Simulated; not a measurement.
Neutral lithium, configuration [He] 2s1.

Method: Dirac Kohn-Sham, PBE, spin-unpolarised, spherical densities, point nucleus; computed with a radial shooting solver on a logarithmic mesh with Libxc functionals.

Energy parts (eV):
| part | energy |
|---|---|
| total | -202.785 |
| kinetic | 201.483 |
| electron-nucleus | -465.364 |
| Hartree | 109.724 |
| exchange-correlation | -48.627 |

Orbitals (lengths in bohr, moments of r in powers of bohr; <r^-3> diverges for s and p1/2):
[
 {"orbital": "1s1/2", "occ.": "2", "eigenvalue (eV)": "-51.8544", "<r^-3>": "-"},
 {"orbital": "2s1/2", "occ.": "1", "eigenvalue (eV)": "-2.8742", "<r^-3>": "-"}
]

The highest occupied level is 2s1/2 at -2.874 eV. The density falls to 0.001 e/bohr^3 at r = 4.16 bohr. Summed over all electrons, <r^2> = 19.13 bohr^2, which gives a Langevin (diamagnetic) susceptibility term of -15.2 x 10^-6 cm^3/mol. For comparison, the ionisation energy in NIST's Atomic Spectra Database is 5.392 eV (measured). In exact Kohn-Sham theory the highest level is minus the ionisation energy, but local and semilocal functionals leave it too shallow, through self-interaction and a potential that decays too fast; potentials with the right tail come closer.

Beside tabulated values, note that spin-unpolarised runs miss the spin-polarisation part of the exchange energy of open shells.

Run time: the run behind this needed 0.03 s of wall time on one thread (processor not recorded).
